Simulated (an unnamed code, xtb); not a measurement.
Final energies of C3H12Si2 (drawn as CC(C)([SiH3])[SiH3]), multiplicity 1 in kcal/mol relative to the start "positions of C2 and Si4 exchanged", each level at its own relaxed geometry (xtb for GFN2-xTB, else the unnamed code in def2-TZVP; the unnamed code runs restricted). These are local relaxations, not a global search.

The structure taken as zero, at PBE0/def2-TZVP:

```xyz
17

C     -0.2078    -1.1000     1.5733
C     -1.6341     1.0222    -0.1337
C     -0.0334    -1.2225    -1.4942
Si    -0.1167    -0.0800    -0.0034
Si     1.8158     1.2598     0.0529
H     -1.1001    -1.7333     1.5677
H     -0.2565    -0.4607     2.4582
H      0.6640    -1.7507     1.6772
H      0.0211    -0.6558    -2.4270
H     -0.9235    -1.8574    -1.5393
H      0.8416    -1.8754    -1.4469
H     -2.5447     0.4161    -0.1613
H     -1.7087     1.6997     0.7205
H     -1.6085     1.6293    -1.0420
H      1.8026     2.1879     1.2205
H      3.0502     0.4287     0.1562
H      1.9390     2.0921    -1.1788
```
Charge 0, spin multiplicity 1.

Some of these ends are very flat (a mode under 20 cm⁻¹), so their symmetry is not resolved and earns no star.

```json
[
 {"start": "all coordinates scaled by 1.20", "ends at PBE0 as": "same bonds (C2v)", "GFN2-xTB": "-13.5", "PBE": "27.9", "PBE0": "[?]"},
 {"start": "positions of C2 and Si4 exchanged", "ends at PBE0 as": "C[Si](C)(C)[SiH3] (C3v)", "GFN2-xTB": "0.0", "PBE": "0.0", "PBE0": "0.0"}
]
```

Estimate the withheld PBE0 energies.


- all coordinates scaled by 1.20, PBE0: 27.2
